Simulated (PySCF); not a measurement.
Geometry:
| atom | x (Å) | y (Å) | z (Å) |
| --- | --- | --- | --- |
| Fe1 | 0.403 | 0.603 | -1.234 |
| Te2 | 0.297 | 0.563 | 1.299 |
| C3 | 0.893 | -1.448 | 1.743 |
| C4 | -1.781 | 0.206 | 1.689 |
| H5 | 0.296 | -2.134 | 1.130 |
| H6 | 0.753 | -1.646 | 2.813 |
| H7 | 1.954 | -1.533 | 1.475 |
| H8 | -2.114 | -0.646 | 1.083 |
| H9 | -1.922 | 0.010 | 2.760 |
| H10 | -2.325 | 1.112 | 1.393 |
| C11 | 0.461 | 0.628 | -2.990 |
| O12 | 0.494 | 0.640 | -4.134 |
| C13 | 2.167 | 0.466 | -1.111 |
| O14 | 3.311 | 0.364 | -1.043 |
| C15 | -0.319 | 2.226 | -1.190 |
| O16 | -0.789 | 3.275 | -1.175 |
| C17 | -0.595 | -0.858 | -1.237 |
| O18 | -1.240 | -1.813 | -1.194 |

Geometry: PBE0-D3(BJ)/def2-SVP; GIAO absolute shieldings from PySCF 2.14.0 with density-fitted response routines, gas phase, scalar relativity only through the core potential, averaged over equivalent atoms.

At PBE/pcSseg-1 (pcSseg-2 on Fe, def2-TZVP on Te) (323 basis functions, 3.7 min wall time on 1 thread of an Arm Neoverse V2, shared host):
| atoms | σ (ppm) |
| --- | --- |
| Fe1 | -1864.2 |
| C11/C13/C15/C17 | -38.9 |
| C3/C4 | 163.6 |
| H5/H6/H7/H8/H9/H10 | 29.49 |
| O12/O14/O16/O18 | -78.6 |

Task: Estimate the result of repeating the calculation with B3LYP/pcSseg-1 (pcSseg-2 on Fe, def2-TZVP on Te).

Result: 
| atoms | σ at B3LYP/pcSseg-1 (pcSseg-2 on Fe, def2-TZVP on Te) | change |
| --- | --- | --- |
| Fe1 | -2856.6 | -992.4 |
| C11/C13/C15/C17 | -56.1 | -17.2 |
| C3/C4 | 165.1 | +1.5 |
| H5/H6/H7/H8/H9/H10 | 29.75 | +0.26 |
| O12/O14/O16/O18 | -91.2 | -12.6 |

The largest change is at Fe1 (Fe bonded to 4 C, Te). Cost: 323 basis functions, 2.3 min wall time on 1 thread of an Arm Neoverse V2, shared host.

Te is described by an effective core potential, so it has no shielding of its own here; spin–orbit effects on the atoms bonded to it, which can be large, are absent, and the values of these neighbours are rough. The averaged O atoms aren't alike in the static structure (σ from -99 to -68 ppm); the average presumes fast exchange among these sites.
